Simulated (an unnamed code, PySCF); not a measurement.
Species: CH₆FO, net charge 1, singlet state. It need not be the lowest isomer of its formula. 
Coordinates optimised at B3LYP-D3(BJ)/def2-TZVP (unnamed code):
```xyz
9

F     -0.3636    -1.2730     1.2902
H     -0.4591    -2.1881     1.4558
C      0.8331     1.1775    -0.6962
O     -0.3631     0.2708    -0.7454
H      0.7983     1.7527    -1.6148
H      1.6876     0.5106    -0.6771
H      0.7640     1.7952     0.1939
H     -1.2086     0.7444    -0.8383
H     -0.4038    -0.3885     0.0093
```
Charge +1, spin multiplicity 1.

Total electronic energies in hartree. Correlated levels leave the core frozen unless marked. No spin-orbit coupling. Non-relativistic. CBS marks a two-point X^-3 extrapolation of the correlation energy; Hartree-Fock from the larger set.

```tsv
level	program	energy (Eh)
SVWN5/def2-TZVPD	PySCF	-215.00311
revPBE-D3(BJ)/def2-TZVPD	unnamed code + dftd3	…
TPSSh-D3(BJ)/def2-TZVPD	PySCF + dftd3	-216.58861
LC-wPBE/def2-TZVPD	unnamed code	…
MP2/cc-pVTZ	unnamed code	-216.17494
RI-MP2/cc-pVQZ	unnamed code	-216.24668
CCSD/cc-pVTZ	unnamed code	-216.19788
CCSD(T)/cc-pVDZ	PySCF	-215.98709
CCSD(T)/CBS(cc-pVTZ,cc-pVQZ)	unnamed code	-216.3253
```

What belongs in the gaps?


- revPBE-D3(BJ)/def2-TZVPD, energy (Eh): -216.52437
- LC-wPBE/def2-TZVPD, energy (Eh): -216.47120
